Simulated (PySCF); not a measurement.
Spectrum to structure. The calculation used PySCF, TDDFT PBE0/def2-SVPD, vertical, gas phase, core orbitals frozen in the response. Geometries: GFN2-xTB, one conformer each.

```tsv
state	E (eV)	f
S1	3.46	0.0006
S2	5.06	0.402
S3	6.01	0.0014
S4	6.97	0.011
S5	6.97	0.026
S6	7.00	0.0078
```

Triplets computed (Tamm–Dancoff): 2.96, 3.17 eV.

Question: Which candidate is it? All have the formula C6H8O.
A. `C=C(C#CC)CO`
B. `O=C/C=C\C1CC1`
C. `[C@@H]12C[C@@H]3C[C@H]2[C@@]31O`
D. `C=C1C=C1OCC`

Answer: B. Its S1, at 3.46 eV, is the lowest among the candidates; the nearest of the others has S1 at 4.92 eV. S1 is HOMO→LUMO (98%). Löwdin shares by element: HOMO oxygen 59%, carbon 22% or more, hydrogen 9% or more; LUMO carbon 62% or more, oxygen 20% (atoms not listed hold the other 18%). At the same level the other candidates give, for their lowest levels:
- `O[C@@]12[C@H]3C[C@@H]1[C@@H]2C3`: 6.05 eV (f 0.003); 6.66 eV (f 0.008); 6.77 eV (f 0.004); 7.24 eV (f 0.004); 7.28 eV (f 0.006); T1 5.91 eV; HOMO -6.80, LUMO 0.51 eV
- `C=C(C#CC)CO`: 5.29 eV (f 0.002); 5.62 eV (f 0.289); 6.16 eV (f 0.006); 6.39 eV (f 0.012); 6.42 eV (f 0.010); T1 3.49 eV; HOMO -6.80, LUMO -0.63 eV
- `C=C1C=C1OCC`: 4.92 eV (f 0.045); 5.20 eV (f 0.002); 5.95 eV (f 0.002); 6.17 eV (f 0.017); 6.47 eV (f 0.015); T1 3.60 eV; HOMO -5.67, LUMO 0.25 eV

Shape of the structure used: `[O:1]=[CH:2]/[CH:3]=[CH:4]\[CH:5]1[CH2:6][CH2:7]1`: O1–C2–C3–C4 0°, C3–C4–C5–C6 -146°.

Time and hardware: 4 timed runs behind this (TDDFT PBE0/def2-SVPD; inputs of 15 atoms) needed 26 to 52 s of wall time each, on one thread of various Arm Neoverse processors. The hosts were shared with other jobs.
